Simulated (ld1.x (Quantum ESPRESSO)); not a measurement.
# LDA (PZ) TM dataset for Po (Z = 84), scalar-relativistic all-electron reference.

polonium, norm-conserving Troullier–Martins (Kleinman–Bylander form), made with ld1.x (Quantum ESPRESSO) 7.5 (LDA (PZ), scalar-relativistic). Core [Xe] 4f14 5d10, reference 6s2 6p4. Waves: 6s (bound): rc 1.90 bohr; 6p (bound): rc 2.05 bohr. Local part: the p channel. Core correction: none.

Poles of the logarithmic derivatives, all-electron (AE) and pseudo (PS). s: poles at 0.9 (AE) and 0.7 (PS) Ry. p: poles at 3.2 (AE) and 2.8 (PS) Ry. Test radius 2.25 bohr.

* Cutoffs needed: 30 Ry and 50 Ry (the cutoffs (Ry, on a coarse ladder) from which the occupation-weighted sum of valence levels, in a spherical-Bessel basis at the reference potential, stays within 10 and 1 mRy of its value at 400 Ry)
* Ghost test: no extra level below or beside the all-electron valence levels (s, p, d, f tested) (spherical-Bessel basis up to 400 Ry, 20 bohr box)
* Largest excitation error: +76 meV (all-electron minus pseudo) for 6s2 6p1, out of 7 test configurations

Cost: the run behind this took 1.9 s (wall time) on one thread (processor not recorded).
